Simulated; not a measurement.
```yaml
crystal:
  periodic: [false, false, false]
  atoms:
    - {symbol: Fe, position_ang: [-0.001262, 0.058590, -1.646426]}
    - {symbol: C, position_ang: [-0.621914, 1.256599, -0.007713]}
    - {symbol: B, position_ang: [1.362508, -0.656876, -0.145779]}
    - {symbol: B, position_ang: [0.015910, -0.043829, 2.342407]}
    - {symbol: B, position_ang: [1.500482, 0.242331, 1.395956]}
    - {symbol: B, position_ang: [0.247218, 1.484644, 1.456116]}
    - {symbol: B, position_ang: [-1.063961, -1.079292, 1.368133]}
    - {symbol: C, position_ang: [0.975590, 1.009117, -0.023973]}
    - {symbol: B, position_ang: [-1.328383, 0.687057, 1.427196]}
    - {symbol: B, position_ang: [-0.238480, -1.528041, -0.151909]}
    - {symbol: B, position_ang: [-1.505246, -0.199342, -0.115095]}
    - {symbol: B, position_ang: [0.705490, -1.357969, 1.355910]}
    - {symbol: H, position_ang: [-0.998906, 2.215145, -0.386820]}
    - {symbol: H, position_ang: [2.451685, -1.001380, -0.539282]}
    - {symbol: H, position_ang: [0.027771, -0.045540, 3.550233]}
    - {symbol: H, position_ang: [2.600043, 0.504480, 1.815984]}
    - {symbol: H, position_ang: [0.428337, 2.614902, 1.830416]}
    - {symbol: H, position_ang: [-1.850388, -1.839050, 1.882920]}
    - {symbol: H, position_ang: [1.618390, 1.806552, -0.418633]}
    - {symbol: H, position_ang: [-2.285089, 1.274297, 1.867679]}
    - {symbol: H, position_ang: [-0.415245, -2.631794, -0.615245]}
    - {symbol: H, position_ang: [-2.647371, -0.189081, -0.509224]}
    - {symbol: H, position_ang: [1.230906, -2.322459, 1.860129]}
    - {symbol: C, position_ang: [1.232067, -0.795572, -2.588033]}
    - {symbol: O, position_ang: [1.989845, -1.365186, -3.249666]}
    - {symbol: C, position_ang: [0.027659, 1.480448, -2.733236]}
    - {symbol: O, position_ang: [0.046787, 2.408911, -3.424183]}
    - {symbol: C, position_ang: [-1.335551, -0.724961, -2.502419]}
    - {symbol: O, position_ang: [-2.168891, -1.262710, -3.095433]}
basis:
  gaussian: {orbitals: def2-mTZVPP, fitting: {mean_field: def2-universal-jkfit}}
hamiltonian: {xc: {name: B3LYP5}}
scf: {omitted_lower_state_checks: [starts]}
output: {forces: true}
```

```sh
$ dft run in.yaml --threads 2 --pin off --events-out ev --progress --plain --max-ram 22528MiB --backend cuda --devices 0, --max-vram 18GiB
```

It prints (some lines left out):

```
Functional definition: B3LYP5
1743 factors; integrals over basis functions are off by at most 8.7e-1 eV
mean field evaluation 1: about -51949.0025 eV, gradient 1.1e2 eV
mean field evaluation 2: about -51436.8746 eV, gradient 4.8e2 eV
mean field evaluation 4: about -51967.6898 eV, gradient 8.0e1 eV
mean field evaluation 8: about -51976.5560 eV, gradient 2.6e0 eV
mean field evaluation 16: about -51976.5720 eV, gradient 7.1e-3 eV
mean field -51976.57195641 eV, -1910.1037884123 hartree, gradient 4.6e-5 eV, S^2 0.000000; 0 other end points of the search recorded, 0 dependent functions left out
reference -51976.57238314 eV, -1910.1038040942 hartree; 68, 68 occupied and 358, 358 virtual orbitals, 1743 factors
Total energy: -51976.57238314 eV, -1910.1038040942 hartree
Atom 0 at    -0.001262     0.058590    -1.646426 Å, force     0.033524    -0.000260     0.326049 eV/Å
Atom 1 at    -0.621914     1.256599    -0.007713 Å, force    -0.265777     0.373252    -0.090097 eV/Å
Atom 2 at     1.362508    -0.656876    -0.145779 Å, force     0.431801    -0.181862     0.230068 eV/Å
Atom 3 at     0.015910    -0.043829     2.342407 Å, force     0.020410     0.090466     0.378438 eV/Å
Atom 4 at     1.500482     0.242331     1.395956 Å, force     0.335369     0.100975     0.203990 eV/Å
Atom 5 at     0.247218     1.484644     1.456116 Å, force     0.058640     0.353954     0.302616 eV/Å
Atom 6 at    -1.063961    -1.079292     1.368133 Å, force    -0.271576    -0.218766     0.160571 eV/Å
Atom 7 at     0.975590     1.009117    -0.023973 Å, force     0.350863     0.305222    -0.157280 eV/Å
Atom 8 at    -1.328383     0.687057     1.427196 Å, force    -0.289188     0.215537     0.190025 eV/Å
Atom 9 at    -0.238480    -1.528041    -0.151909 Å, force    -0.018774    -0.426294    -0.039537 eV/Å
Atom 10 at    -1.505246    -0.199342    -0.115095 Å, force    -0.481231     0.028609     0.212425 eV/Å
Atom 11 at     0.705490    -1.357969     1.355910 Å, force     0.196242    -0.273313     0.148458 eV/Å
Atom 12 at    -0.998906     2.215145    -0.386820 Å, force     0.212271    -0.494004     0.213827 eV/Å
Atom 13 at     2.451685    -1.001380    -0.539282 Å, force    -0.529576     0.165437     0.162147 eV/Å
Atom 14 at     0.027771    -0.045540     3.550233 Å, force    -0.006045     0.003848    -0.580198 eV/Å
Atom 15 at     2.600043     0.504480     1.815984 Å, force    -0.533227    -0.123283    -0.204508 eV/Å
Atom 16 at     0.428337     2.614902     1.830416 Å, force    -0.088951    -0.556444    -0.178939 eV/Å
Atom 17 at    -1.850388    -1.839050     1.882920 Å, force     0.376222     0.363690    -0.244270 eV/Å
Atom 18 at     1.618390     1.806552    -0.418633 Å, force    -0.342861    -0.394651     0.235026 eV/Å
Atom 19 at    -2.285089     1.274297     1.867679 Å, force     0.464737    -0.283344    -0.210984 eV/Å
Atom 20 at    -0.415245    -2.631794    -0.615245 Å, force     0.078245     0.520571     0.240007 eV/Å
Atom 21 at    -2.647371    -0.189081    -0.509224 Å, force     0.551521    -0.008200     0.173112 eV/Å
Atom 22 at     1.230906    -2.322459     1.860129 Å, force    -0.253010     0.462692    -0.236007 eV/Å
Atom 23 at     1.232067    -0.795572    -2.588033 Å, force     1.554611    -1.211268    -1.536003 eV/Å
Atom 24 at     1.989845    -1.365186    -3.249666 Å, force    -1.221999     0.927111     1.083108 eV/Å
Atom 25 at     0.027659     1.480448    -2.733236 Å, force     0.037300     2.060895    -1.488821 eV/Å
Atom 26 at     0.046787     2.408911    -3.424183 Å, force    -0.031811    -1.549396     1.153988 eV/Å
Atom 27 at    -1.335551    -0.724961    -2.502419 Å, force    -1.707134    -1.117351    -1.411243 eV/Å
Atom 28 at    -2.168891    -1.262710    -3.095433 Å, force     1.339405     0.866176     0.964034 eV/Å
Dipole moment:     0.109179     0.719397    -0.703570 e Å
Checks for a lower state left out: starts
```

Hardware: 2 threads of AMD EPYC 7R13 on a shared host and a share (18 GiB) of an NVIDIA H100 80GB HBM3. Wall time 5.5 s.
